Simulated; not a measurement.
All-electron atom: the uranium ion U37+ in [Kr] 4d10 4f9.

Method: scalar-relativistic Kohn-Sham, SCAN, spin-unpolarised, spherical densities, finite nucleus; meta-GGA in the generalised Kohn-Sham scheme; Fermi nuclear charge, rms radius 5.8571 fm; computed with a radial shooting solver on a logarithmic mesh with Libxc functionals.

Energy parts (hartree):
part                       energy
total                 -27225.7434
kinetic                32090.5983
electron-nucleus      -66163.8224
Hartree                 7266.8547
exchange-correlation    -419.3740

Orbitals (lengths in bohr, moments of r in powers of bohr):
orbital  occ.  eigenvalue (hartree)       <r^4>
1s          2             -4314.205   1.962e-07
2s          2             -847.9254  0.00002680
2p          6             -713.0834  0.00002438
3s          2             -250.5474   0.0009319
3p          6             -212.8662    0.001106
3d         10             -180.1917   0.0008505
4s          2             -97.06153     0.01692
4p          6             -84.23725     0.02222
4d         10             -71.48955     0.02537
4f          9             -58.56327     0.02257

The highest occupied level is 4f at -1593.6 eV. For comparison, the ionisation energy in NIST's Atomic Spectra Database is 1590 eV (theoretical). In exact Kohn-Sham theory the highest level is minus the ionisation energy; the functional's error, spin-orbit coupling or QED terms that a run lacks, the filling of open shells and the uncertainty of a tabulated value can all part the two. The electron density at the nucleus is 6.752e+06 e/bohr^3 (large components only).

Beside tabulated values, note that spin-unpolarised runs miss the spin-polarisation part of the exchange energy of open shells, and scalar-relativistic runs lack spin-orbit coupling.

Empty levels of this run are not shown, since the potential may be unsettled where no density lies.

Run time: the calculation behind this took 0.11 s of wall time on one thread (processor not recorded).
